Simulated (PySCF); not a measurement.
## Electron correlation in Mg⁺ (magnesium, charge +1)

[Ne] 3d1, 2D determinant (an excited configuration). Computed with PySCF 2.14 in x2c-QZVPPall with one added diffuse shell each of s, p, d, f type (10s7p6d3f, 82 functions), with scalar relativity by spin-free X2C-1e. Frozen: 1s2; 9 electrons correlated.

```json
{"level": "CCSD", "correlation energy (mhartree)": "-256.46"}
{"level": "(T)", "correlation energy (mhartree)": "-2.16"}
{"level": "CCSD(T)", "correlation energy (mhartree)": "-258.62"}
```

Diagnostics: T1 = 0.0033, D1 = 0.0102, largest double amplitude 0.011.

The outer electron is Rydberg-like, and this basis confines it to a smaller radius and binds it less than a complete one would.

Cost of the coupled-cluster step: roughly 29 core-seconds, for 9 correlated electrons.

Iterations:

```
CC2 = 0
CCSD nocc = (np.int64(5), np.int64(4)), nmo = (81, 81)
frozen orbitals [[0], [0]]
max_cycle = 100
direct = 0
conv_tol = 1e-08
conv_tol_normt = 1e-06
diis_space = 8
diis_start_cycle = 0
Init t2, MP2 energy = -0.251869888077232
Init E_corr(UCCSD) = -0.251869888092168
cycle = 1  E_corr(UCCSD) = -0.255187897072306  dE = -0.00331800898  norm(t1,t2) = 0.0125946
cycle = 2  E_corr(UCCSD) = -0.256339178400147  dE = -0.00115128133  norm(t1,t2) = 0.00327706
cycle = 3  E_corr(UCCSD) = -0.256471588381079  dE = -0.000132409981  norm(t1,t2) = 0.0015487
cycle = 4  E_corr(UCCSD) = -0.256479548351287  dE = -7.95997021e-06  norm(t1,t2) = 0.000423097
cycle = 5  E_corr(UCCSD) = -0.256477895271523  dE = 1.65307976e-06  norm(t1,t2) = 0.000671567
cycle = 6  E_corr(UCCSD) = -0.256460184079563  dE = 1.7711192e-05  norm(t1,t2) = 0.00156361
cycle = 7  E_corr(UCCSD) = -0.256460604462955  dE = -4.20383392e-07  norm(t1,t2) = 5.61597e-05
cycle = 8  E_corr(UCCSD) = -0.256461424581772  dE = -8.20118816e-07  norm(t1,t2) = 0.000192837
cycle = 9  E_corr(UCCSD) = -0.256461846870057  dE = -4.22288285e-07  norm(t1,t2) = 3.37571e-06
cycle = 10  E_corr(UCCSD) = -0.256461788653913  dE = 5.82161442e-08  norm(t1,t2) = 4.11133e-07
cycle = 11  E_corr(UCCSD) = -0.256461769936521  dE = 1.87173915e-08  norm(t1,t2) = 7.88427e-08
cycle = 12  E_corr(UCCSD) = -0.256461769988618  dE = -5.20969379e-11  norm(t1,t2) = 4.27811e-07
UCCSD converged
E(UCCSD) = -199.6168285838967  E_corr = -0.2564617699886184
UCCSD(T) correction = -0.0021618852731266
```

This basis was not built for core-valence correlation, so the inner-shell part is incomplete.
